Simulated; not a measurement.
The numbers below are computed, except where a source is named.
All-electron atom: Eu4+ in [Xe] 4f5. Code: a radial shooting solver on a logarithmic mesh with Libxc functionals. Model: Dirac Kohn-Sham, revPBE, spin-unpolarised, spherical densities, point nucleus; open shells are shared between the two j in proportion to 2j + 1.

Radial electron density D(r) = 4 pi r^2 rho(r):

r (bohr),D(r) (e/bohr)
0.001409,6.858
0.001628,8.615
0.00188,10.78
0.002171,13.41
0.002507,16.60
0.002895,20.41
0.003344,24.91
0.003831,29.82
0.004424,35.73
0.00511,42.33
0.005901,49.50
0.006815,57.01
0.007871,64.54
0.00909,71.65
0.01041,77.53
0.01203,82.32
0.01389,85.18
0.01604,85.83
0.01853,84.36
0.02139,81.37
0.02471,77.99
0.02831,75.84
0.03269,76.18
0.03776,80.27
0.0436,88.02
0.05036,97.78
0.05816,106.5
0.06716,110.8
0.07695,108.8
0.08887,100.8
0.1026,90.65
0.1185,83.88
0.1369,84.35
0.1581,90.96
0.1826,97.25
0.2092,95.78
0.2416,83.14
0.279,63.52
0.3222,46.54
0.3721,39.61
0.4297,42.10
0.4963,46.57
0.5686,45.99
0.6566,38.77
0.7583,28.44
0.8758,19.72
1.011,14.53
1.168,11.88
1.349,9.839
1.546,7.546
1.785,4.879
2.061,2.602
2.381,1.126
2.749,0.3901
3.175,0.1054
3.667,0.02118
4.201,0.003400
4.852,0.0003371

D(r) has 4 maxima, at r = 0.0155, 0.0688, 0.192, 0.525 bohr, and minima at 0.0299, 0.126, 0.381 bohr, inside which lie 2.01, 11.19, 29.29 electrons.

Timing: the calculation behind this took 0.16 s (wall time) on one thread (processor not recorded).
